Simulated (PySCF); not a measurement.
Settings: PySCF, density fitting, no solvent, no relativity; the PBE0-D3(BJ)/def2-SVP geometry of a molecule is the same in every run. Shieldings use GIAOs. CAM-B3LYP: range-separated exact exchange; BHandHLYP: 50 % exact exchange.

Mean 1H shielding (ppm):

| molecule | CAM-B3LYP/pcSseg-1 | BHandHLYP/pcSseg-1 |
| --- | --- | --- |
| C#CC[SiH2]N=C | 26.85 | 27.01 |
| CC1C[SiH2]C1 | 29.47 | 29.63 |
| CC#C/C=N\[SiH3] | 27.23 | 27.37 |
| C=C[SiH2]CC | 28.17 | 28.32 |
| C[Si@@H]1C[C@H]1C#N | 30.37 | ? |
| [SiH3]/N=C1/C=CC1 | 26.40 | 26.57 |
| N[SiH2]OB(O)O | 28.35 | 28.51 |
| C#CC/C=N/[SiH3] | 26.95 | 27.10 |
| C=CC[SiH2]C | 28.56 | 28.71 |

What should BHandHLYP/pcSseg-1 give for `C[Si@@H]1C[C@H]1C#N`?

The functional change moves the other 8 molecules by +0.16 ppm on average (standard deviation 0.01), which puts `C[Si@@H]1C[C@H]1C#N` at 30.37 + 0.16 = 30.53 ppm. A straight line through the pairs, y = 0.999x + 0.18, gives 30.52 ppm. The run gave 30.48 ppm: the mean change misses by 0.05, the line by 0.04 ppm.

Which of the two rules would one have trusted beforehand?

Leaving out each listed molecule in turn and predicting it from the rest, the mean change misses by 0.009 ppm on average and the line by 0.010; so the mean change, and for `C[Si@@H]1C[C@H]1C#N` it wasn't the closer one.

How even is the effect, and which conclusions about the order would change?

Among the 8 molecules with both values given it runs from +0.14 ppm for `CC#C/C=N\[SiH3]` to +0.17 ppm for `[SiH3]/N=C1/C=CC1`; `C[Si@@H]1C[C@H]1C#N` moves by +0.11 ppm, outside this range. The change is of one sign for all of them. No pair among the 8 changes order.

Neither level serves as a reference here, and other classes of molecule may behave otherwise.

Wall times with 12 to 15 atoms in the input: BHandHLYP/pcSseg-1 NMR shielding (9 runs), 8.9 to 20 s each; CAM-B3LYP/pcSseg-1 NMR shielding (9 runs), 12 to 24 s each. They ran on one thread of various Arm Neoverse and Intel Xeon processors. The times give a sense of scale, and aren't a controlled comparison. The hosts were shared, so the times are rough.
